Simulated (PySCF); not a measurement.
H$_{4}$Si$_{2}$, singlet, at a GFN2-xTB geometry; MP2/STO-3G (PySCF).

This input is right and runs as meant.

Input for PySCF:
```python
from pyscf import gto, scf, mp

mol = gto.Mole()
mol.atom = '''
Si
H  1 1.498482
Si 1 2.279725 2 104.422418
H  3 1.473688 1 130.633605 2 -0.000000
H  3 1.475867 4 103.467363 1 124.898705
H  3 1.475867 4 103.467364 5 110.202589
'''
mol.basis = 'sto-3g'
mol.verbose = 5
mol.build()

mf = scf.RHF(mol)
mf.kernel()

pt = mp.MP2(mf)
pt.kernel()
print('E(MP2) = %.10f' % pt.e_tot)
```

It converges to -573.51973 Eh.

Edit:
```diff
 mf = scf.RHF(mol)
-mf.kernel()
+mf.kernel
+print('E =', mf.e_tot)
```

Problem. What happens when this is run?

Solution. mf.kernel was named but not called. The script prints E = 0, as no SCF has run by then; the correlated step runs the SCF itself and ends at -573.51973 Eh, so the printed SCF energy alone is wrong.

Edit:
```diff
 mol.basis = 'sto-3g'
+mol.max_memory = 4
 mol.build()
```

Problem. What does the program do after this edit?

Solution. max_memory was typed in GB, but PySCF reads MB. The program accepts it and gives the same energy as the correct input, -573.51973 Eh, so here the slip does no harm.

Edit:
```diff
 mol.basis = 'sto-3g'
+mol.spin = 2
 mol.build()
-mf = scf.RHF(mol)
+mf = scf.UHF(mol)
 mf.kernel()
```

Problem. What happens when this is run?

Solution. The spin was typed as 2, another state of the same parity. The run ends without an error, but with the wrong result: -573.48858 Eh against -573.51973 Eh for the correct input (19.54 kcal/mol). Signs: electrons (alpha, beta) 17, 15 in place of 16, 16; <S^2> 2.00 in place of 0.00; MP2 correlation energy -0.0656 Eh in place of -0.0753 Eh.

Edit:
```diff
 '''
-mol.basis = 'sto-3g'
+mol.basis = 'sto-g'
 mol.build()
```

Problem. What happens when this is run?

Solution. The basis name is misspelt as sto-g. The program stops before any SCF cycle: `pyscf.lib.exceptions.BasisNotFoundError: sto-g`.
